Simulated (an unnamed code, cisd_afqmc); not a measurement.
System: GaF, charge 0, singlet. GaF (SMILES [F][Ga]).
B3LYP-D3(BJ)/def2-TZVP minimum from the unnamed code:
```
Ga
F 1 1.8005
```

Atomisation energy term by term, kcal/mol (programs: unnamed code, cisd_afqmc). Open shells are spin-unrestricted; no spin-orbit coupling. Cores are frozen in correlated methods (noble-gas shells, and filled d and f shells in the p block). No relativity. AFQMC is phaseless with a CISD trial state; ± is one standard error, without the phaseless bias. Outlying blocks are dropped, and bars are widened where a walk drifts. Over all cases where full CI ran beside it in this data, AFQMC minus full CI had a median of +0.1 mEh and passed +0.4 mEh in a tenth of the cases. CBS(X,Y): correlation extrapolated as X^-3, Hartree-Fock from the larger set (Q,5: extrapolated as (X+1)exp(-9√X)). A bracket is a step between two methods taken in the basis named. Where a partner has so few electrons that a lower coupled-cluster level is exact, that level stands in.

```tsv
term	basis	kcal/mol
Hartree-Fock	CBS(cc-pVQZ,cc-pV5Z)	97.49
CCSD correlation	CBS(cc-pVQZ,cc-pV5Z)	41.78
(T)	CBS(cc-pVQZ,cc-pV5Z)	4.04
CCSDT(Q) - CCSD(T)	cc-pVQZ	-0.02
CCSDTQ - CCSDT(Q)	cc-pVDZ	-0.07
minus zero-point energy	B3LYP-D3(BJ)/def2-TZVP, harmonic	-0.86
sum: D0		142.4
```

The step beyond CCSD(T) by other levels: CCSDTQ in cc-pVDZ 0.30; AFQMC/CISD in cc-pVDZ 0.56 ± 0.29; CCSDT(Q) in cc-pVDZ 0.37; AFQMC/CISD in cc-pVTZ -0.28 ± 0.33; CCSDT(Q) in cc-pVTZ 0.04; AFQMC/CISD in cc-pVQZ 0.46 ± 0.26 kcal/mol.
